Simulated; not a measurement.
Trend from Tl+ to U+: ionisation energy by Delta-SCF between NIST ground configurations, and size. Method: Dirac Kohn-Sham, PBEsol, spin-unpolarised, spherical densities, finite nucleus; open shells fill j = l - 1/2 first; Fermi nuclear charge, rms radius of each element as measured or else 0.836 A^(1/3) + 0.57 fm; computed with a radial shooting solver on a logarithmic mesh with Libxc functionals.

species,configuration,IE (eV),NIST (eV),kind,-e(HOMO) (eV),outermost,<r> outermost (bohr)
Tl+,[Hg],20.838,20.428,exp.,16.369 (6s1/2),6s1/2,2.38
Pb+,[Hg] 6p1,14.860,15.032,exp.,10.975 (6p1/2),6p1/2,2.77
Bi+,[Hg] 6p2,16.713,16.703,exp.,12.597 (6p1/2),6p1/2,2.59
Po+,[Hg] 6p3,15.766,19,semi-emp.,11.863 (6p3/2),6p3/2,2.73
At+,[Hg] 6p4,17.455,17.88,semi-emp.,13.338 (6p3/2),6p3/2,2.57
Rn+,[Hg] 6p5,19.099,19.0,theory,14.779 (6p3/2),6p3/2,2.44
Fr+,[Rn],20.717,22,semi-emp.,16.203 (6p3/2),6p3/2,2.32
Ra+,[Rn] 7s1,10.054,10.147,exp.,7.700 (7s1/2),7s1/2,4.29
Ac+,[Rn] 7s2,11.950,11.75,semi-emp.,9.298 (7s1/2),7s1/2,3.93
Th+,[Rn] 6d1 7s2,11.819,12.1,exp.,9.851 (6d3/2),7s1/2,3.71
Pa+,[Rn] 5f2 7s2,12.614,11.9,semi-emp.,9.717 (5f5/2),7s1/2,3.75
U+,[Rn] 5f3 7s2,11.855,11.6,exp.,9.932 (7s1/2),7s1/2,3.69

Reference values: NIST Atomic Spectra Database (exp. = measured, semi-emp. = semi-empirical, theory = theoretical value adopted there). Spin polarisation and multiplet splitting are left out, so open shells lie too high by an amount that depends on their filling.

Beside tabulated values, note that spin-unpolarised runs miss the spin-polarisation part of the exchange energy of open shells.

Run times: 24 timed runs behind this took 0.23 to 0.3 s of wall time each (median 0.26 s), on one thread (processor not recorded).
